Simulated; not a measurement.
The numbers below are computed, except where a source is named.
Pr III, 57 electrons, occupied as [Xe] 4f2.5 6p0.5 (fractional occupations, a model configuration).

Level of theory: scalar-relativistic Kohn-Sham, revPBE, spin-polarised, spherical densities, point nucleus; open shells are filled with parallel spins first (spin-orbit coupling, left out, can overturn this in heavy ions) (a radial shooting solver on a logarithmic mesh with Libxc functionals).

Energy parts (hartree):
part                       energy
total                  -9236.9457
kinetic                 9811.0770
electron-nucleus      -22374.2511
Hartree                 3541.8022
exchange-correlation    -215.5738

Orbitals (lengths in bohr, moments of r in powers of bohr; r(max) is where P^2 peaks):
orbital	occ.	eigenvalue (hartree)	r(max)	<1/r>
1s up	1	-1537.449	0.01541	64.70
1s down	1	-1537.449	0.01541	64.70
2s up	1	-247.8772	0.08724	14.93
2s down	1	-247.8771	0.08724	14.93
2p up	3	-221.8334	0.07028	14.11
2p down	3	-221.8332	0.07028	14.11
3s up	1	-54.00514	0.2491	5.431
3s down	1	-53.98116	0.2490	5.433
3p up	3	-45.75855	0.2439	5.136
3p down	3	-45.73463	0.2438	5.139
3d up	5	-34.18920	0.2006	4.873
3d down	5	-34.17069	0.2005	4.875
4s up	1	-11.28319	0.5789	2.268
4s down	1	-11.21531	0.5787	2.268
4p up	3	-8.58802	0.6044	2.090
4p down	3	-8.51929	0.6041	2.091
4d up	5	-4.73426	0.6353	1.824
4d down	5	-4.66427	0.6349	1.825
5s up	1	-2.04436	1.343	0.8902
5s down	1	-1.99799	1.350	0.8824
5p up	3	-1.37746	1.514	0.7616
5p down	3	-1.34112	1.524	0.7534
4f up	2.5	-0.68826	0.6851	1.247
4f down	0	-0.62541	0.6855	1.231
6p up	0.5	-0.39933	4.056	0.2846

The highest occupied level is 6p up at -10.866 eV. The configuration is held as typed, so some empty levels lie below it. Spin moment in Bohr magnetons: 3. The density falls to 0.001 e/bohr^3 at r = 4.03 bohr.

Run on one thread of a shared host, so times are rough (Arm Neoverse N1): 0.35 s of CPU time, 0.35 s wall, 14 iterations on 2587 mesh points.
